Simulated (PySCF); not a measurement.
Ligands exchanged one at a time, Ga OCH3-C2H5. Gas-phase values, no solvent. One relaxed conformer stands for each flexible species; it need not be the lowest. Strings in code marks are SMILES.

The HOMO from two functionals at the same geometries (PBE0-D3(BJ)/def2-SVP), both in PySCF: PBE-D3(BJ)/def2-TZVP and PBE0-D3(BJ)/def2-TZVP. 

```
species                                                  PBE-D3(BJ)/def2-TZVP (eV)
-------------------------------------------------------  -------------------------
0 of 3 OCH3 replaced by C2H5 (`C[O][Ga]([O]C)[O]C`)                          -6.24
1 of 3 OCH3 replaced by C2H5 (`C[O][Ga]([O]C)[CH2]C`)                        -5.85
2 of 3 OCH3 replaced by C2H5 (`C[CH2][Ga]([CH2]C)[O]C`)                      -5.67
3 of 3 OCH3 replaced by C2H5                                                 -5.65
```

What does PBE0-D3(BJ)/def2-TZVP give for each?


- 0 of 3 OCH3 replaced by C2H5 (`C[O][Ga]([O]C)[O]C`): -7.80
- 1 of 3 OCH3 replaced by C2H5 (`C[O][Ga]([O]C)[CH2]C`): -7.36
- 2 of 3 OCH3 replaced by C2H5 (`C[CH2][Ga]([CH2]C)[O]C`): -6.95
- 3 of 3 OCH3 replaced by C2H5: -6.84
Over these rows, drawn at random from the members with no instability flagged (it was tested for open shells, ions and some series alone), PBE minus PBE0-D3(BJ): mean +1.38 eV, from +1.18 eV to +1.56 eV.
